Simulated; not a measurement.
A geometry optimisation was started from the structure below. H6NSi3, drawn as [NH][SiH2][SiH]=[SiH2].

```xyz
10

Si     0.4286     0.7796     0.1346
Si    -1.2148    -0.6822    -0.2505
N     -2.6402     0.1793    -0.9030
Si     2.1977     0.1322     0.8820
H      0.2273     2.2072    -0.1541
H     -1.5780    -1.3495     1.0083
H     -0.7579    -1.6852    -1.2239
H     -2.3389     0.6245    -1.7985
H      3.2832     1.0908     1.1370
H      2.3929    -1.2968     1.1682
```
Charge 0, spin multiplicity 2.

Q: Describe the outcome of relaxing it with B3LYP (VWN5)-D3(BJ)/def2-TZVP, unrestricted.

A: After 33 energy evaluations the energy has fallen by 44.6 kcal/mol and it rearranges, SMILES [SiH2][Si@H]1N[SiH2]1. Against the intended bonding: Newly counted as bonds: Si1–N3 (3.29 → 1.74 Å). The end point (C1): minimum.

Final geometry:
Bonds (Å): Si1–Si2 2.263, Si1–N3 1.740, Si1–Si4 2.311, Si1–H5 1.487, Si2–N3 1.729, Si2–H6 1.483, Si2–H7 1.482, N3–H8 1.006, Si4–H9 1.488, Si4–H10 1.486; angles (°): Si2–Si1–N3 49.0, Si2–Si1–Si4 124.9, Si2–Si1–H5 122.5, N3–Si1–Si4 116.4, N3–Si1–H5 116.5, Si4–Si1–H5 111.1, Si1–Si2–N3 49.5, Si1–Si2–H6 124.8, Si1–Si2–H7 123.9, N3–Si2–H6 117.2, N3–Si2–H7 117.3, H6–Si2–H7 109.5, Si1–N3–Si2 81.5, Si1–N3–H8 138.7, Si2–N3–H8 139.7, Si1–Si4–H9 114.2, Si1–Si4–H10 113.7, H9–Si4–H10 109.6.

Another start of this set ends 24.6 kcal/mol lower at this level (N1[SiH2][SiH][SiH2]1; Cs). At the end point <S²> = 0.76. Bonds are judged by distance (1.2 times the sum of covalent radii, 1.32 for bridging hydrogen, 1.5 where pieces are held stiffly; atoms across a flat four-ring of two O, N, S or halogen bridges, and doubly bridged s-block atoms, are not joined).
